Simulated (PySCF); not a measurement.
# Removing the step error of a finite difference

System: H8N4Si (SMILES N[Si](N)(N)N), singlet, at a GFN2-xTB geometry. Level: PBE0/6-31G, polarisability (PySCF). Sums are taken with unrounded values, so a last digit can differ.

Second differences of the energy in a field along z gave a polarisability along z of 43.945 bohr³ at step 0.005 and 45.611 bohr³ at step 0.05 (atomic units).

Q: Extrapolate to zero step.

A: The leading error of a symmetric difference goes as h², so A(h) = A0 + c h². Then c = (45.611 - (43.945))/(0.05² - 0.005²) = 673 (atomic units) and A0 = 43.945 - c × 0.005² = 43.929 bohr³. The analytic value from the same program and level is 43.933 bohr³: the smaller step missed it by 0.013, the extrapolation by -0.004.
